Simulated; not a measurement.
Consider the ligand exchange at the Si–S bond: `C=CS[Si](Cl)(Cl)Cl` + `O[SiH3]` → `[SiH3]O[Si](Cl)(Cl)Cl` + `C=CS`.

Isolated molecules relaxed with PBE0-D4/def2-TZVP; ΔE leaves out vibrations. CCSD(T)/CBS adds triple-zeta CCSD(T) − MP2 to the extrapolated MP2 energy (def2 sets, frozen cores). This one scheme is used for every species. DFT in def2-TZVPP. One conformer a species, not always the lowest.

(1) Is it downhill or uphill in electronic energy at CCSD(T)/CBS, and by how much? (Estimate.)

(2) What do these levels give: PBE0-D4, ωB97X-V, ωB97M-V, PBE, HF/def2-TZVPP, MP2/def2-TZVPP, SCS-MP2/def2-TZVPP, CCSD/def2-TZVPP, CCSD(T)/def2-TZVPP, SCS-MP2/def2-QZVPP, HF/CBS(def2), CCSD/CBS(def2)? (An estimate is asked.)

Largest T1 diagnostic among the species: 0.012.

Answers

(1) The program gave: Downhill: ΔE = -17.3 kcal/mol.

(2) The program gave: PBE0-D4 -15.1, ωB97X-V -18.0, ωB97M-V -17.6, PBE -14.5, HF/def2-TZVPP -25.8, MP2/def2-TZVPP -16.3, SCS-MP2/def2-TZVPP -18.4, CCSD/def2-TZVPP -19.8, CCSD(T)/def2-TZVPP -18.2, SCS-MP2/def2-QZVPP -18.2, HF/CBS(def2) -26.6, CCSD/CBS(def2) -18.9 kcal/mol.

The D4 term adds +2.3 kcal/mol with B3LYP and +1.3 kcal/mol with PBE0; it sums over pairs of atoms, weighted by their polarisabilities, and B3LYP, whose exchange is more repulsive, gets the larger term. In def2-TZVPP, CCSD(T) changes the Hartree–Fock value by +7.6 kcal/mol (the triples alone add +1.6 kcal/mol) and MP2 changes it by +9.5 kcal/mol. From PBE to PBE0 (25 % exact exchange), in def2-TZVPP and without D4, ΔE moves by −1.8 kcal/mol.

B3LYP here is the variant with VWN-RPA as its local correlation; programs differ in this.

Wall-clock times of runs on species here (6 to 10 atoms): PBE0-D4/def2-TZVPP single point (4 runs), 0.75 to 6 s each on 2 to 4 threads, plus one NVIDIA H100 GPU for 2 of the runs; CCSD(T)/def2-QZVPP single point, 5.6 min on 4 threads. They ran on AMD EPYC 7R13 or Intel Xeon Platinum 8488C (where recorded). Some hosts and some GPUs were shared, so the times are rough. The program was a development build.
